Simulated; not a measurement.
## Which is lower?

Two relaxed structures of CH5BOSi, closed shell (PBE0-D4/def2-TZVP; forces vanish, vibrations not checked).

A:

```
atom    x (Å)    y (Å)    z (Å)
  C1   0.4030   0.2730  -0.0423
 Si2   0.0443  -0.5812  -1.4788
  B3   0.2057  -0.3107   1.3568
  O4  -0.2940  -1.5774   1.5005
  H5  -0.4905  -1.9577  -1.5058
  H6   0.7942   1.2816  -0.1434
  H7   0.2421  -0.0109  -2.8323
  H8   0.4796   0.3160   2.3499
  H9  -0.3747  -1.8395   2.4185
```

B:

```xyz
9
angstrom
C 0.2578 -1.0837 0.5615
Si 0.3035 -0.0124 -0.8385
B -0.4587 1.7634 -0.8038
O -0.2887 -0.7898 1.7492
H -0.4257 2.4859 -1.7541
H -0.9758 2.1382 0.2054
H 0.9912 -0.7003 -1.9555
H 0.7029 -2.0782 0.4909
H -0.1934 -1.5279 2.3577
```

Basis: def2-TZVPP; cores frozen in the correlated methods. B3LYP uses VWN-RPA correlation.

(1) Which structure is lower at CCSD(T), and by how much? (Judge from chemistry; the value comes from the calculation.)

The T1 diagnostic stays at or below 0.019. The restricted Hartree–Fock reference is unstable towards an unrestricted one at one or more of these structures.

Answers

(1) By the calculation: A, by 264.3 kJ/mol (electronic energy, against the other). By their contacts, A is CH₅BOSi ([OH][BH][CH][SiH2]) and B is CH₅BOSi ([BH2][SiH][CH][OH]).

All methods give the same order:

| method | E(B) − E(A) (kJ/mol) |
| --- | --- |
| PBE-D4 | 232.6 |
| r2SCAN-D4 | 248.5 |
| PBE0-D4 | 251.1 |
| B3LYP-D4 | 255.7 |
| wB97M-V | 274.1 |
| HF | 290.7 |
| MP2 | 281.1 |
| CCSD | 273.0 |
| CCSD(T) | 264.3 |

Labels in which every atom is bracketed show which atoms are joined, not bond orders.

For scale, one of the runs: CCSD(T)/def2-TZVPP, 205 basis functions, launched by `dft run in.yaml --threads 2 --pin off --events-out ev --progress --plain --max-ram 4352MiB`. The run took 88 s on 2 CPU threads of an Arm Neoverse V1 (shared host), with 2.6 GiB of host memory at its peak.
